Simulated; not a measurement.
Ionisation ladder of bromine, from Br to Br10+. Each ion is in the ground configuration listed by NIST, and IE = E(next ion) - E(this ion). All-electron calculation, scalar-relativistic Kohn-Sham, PBE, spin-polarised, spherical densities, point nucleus; open shells are filled with parallel spins first. Program: a radial shooting solver on a logarithmic mesh with Libxc functionals.

Br: configuration [Ar] 3d10 4s2 4p5; E (hartree) -2606.41965; IE, Delta-SCF (eV) 11.850; -e(HOMO) (eV) 7.452; HOMO 4p down; IE, NIST (eV) 11.814; kind exp.; error (eV) +0.036
Br+: configuration [Ar] 3d10 4s2 4p4; E (hartree) -2605.98419; IE, Delta-SCF (eV) 21.250; -e(HOMO) (eV) 16.421; HOMO 4p down; IE, NIST (eV) 21.591; kind exp.; error (eV) -0.341
Br2+: configuration [Ar] 3d10 4s2 4p3; E (hartree) -2605.20325; IE, Delta-SCF (eV) 35.124; -e(HOMO) (eV) 29.436; HOMO 4p up; IE, NIST (eV) 34.87; kind exp.; error (eV) +0.253
Br3+: configuration [Ar] 3d10 4s2 4p2; E (hartree) -2603.91246; IE, Delta-SCF (eV) 46.911; -e(HOMO) (eV) 40.934; HOMO 4p up; IE, NIST (eV) 47.78; kind exp.; error (eV) -0.871
Br4+: configuration [Ar] 3d10 4s2 4p1; E (hartree) -2602.18851; IE, Delta-SCF (eV) 59.112; -e(HOMO) (eV) 52.974; HOMO 4p up; IE, NIST (eV) 59.60; kind exp.; error (eV) -0.483
Br5+: configuration [Ar] 3d10 4s2; E (hartree) -2600.01618; IE, Delta-SCF (eV) 88.013; -e(HOMO) (eV) 81.037; HOMO 4s; IE, NIST (eV) 87.39; kind exp.; error (eV) +0.623
Br6+: configuration [Ar] 3d10 4s1; E (hartree) -2596.78175; IE, Delta-SCF (eV) 104.26; -e(HOMO) (eV) 96.985; HOMO 4s up; IE, NIST (eV) 103.0; kind semi-emp.; error (eV) +1.2
Br7+: configuration [Ar] 3d10; E (hartree) -2592.95021; IE, Delta-SCF (eV) 192.60; -e(HOMO) (eV) 175.92; HOMO 3d; IE, NIST (eV) 192.6; kind exp.; error (eV) 0.0
Br8+: configuration [Ar] 3d9; E (hartree) -2585.87227; IE, Delta-SCF (eV) 227.19; -e(HOMO) (eV) 209.64; HOMO 3d down; IE, NIST (eV) 224; kind theory; error (eV) +3.2
Br9+: configuration [Ar] 3d8; E (hartree) -2577.52307; IE, Delta-SCF (eV) 263.46; -e(HOMO) (eV) 245.10; HOMO 3d down; IE, NIST (eV) 261; kind theory; error (eV) +2.5
Br10+: configuration [Ar] 3d7; E (hartree) -2567.84093; IE, Delta-SCF (eV) 301.30; -e(HOMO) (eV) 282.17; HOMO 3d down; IE, NIST (eV) 301; kind theory; error (eV) +0.3

Reference values: NIST Atomic Spectra Database (exp. = measured, semi-emp. = semi-empirical, theory = theoretical value adopted there). Errors are taken from the NIST values before rounding. The ionisation energy per charge of the ion left behind rises most, in proportion, at Br7+ ([Ar] 3d10), from 14.895 to 24.075 eV. Against the entries that are not theoretical the mean signed error is -0.2 % and the largest -1.8 %. Open shells are spherical and high-spin; term and fine-structure splittings are not resolved.

Timing: 12 timed runs behind this needed 0.13 to 2.8 s of wall time each (median 0.15 s), on one thread (processor not recorded).
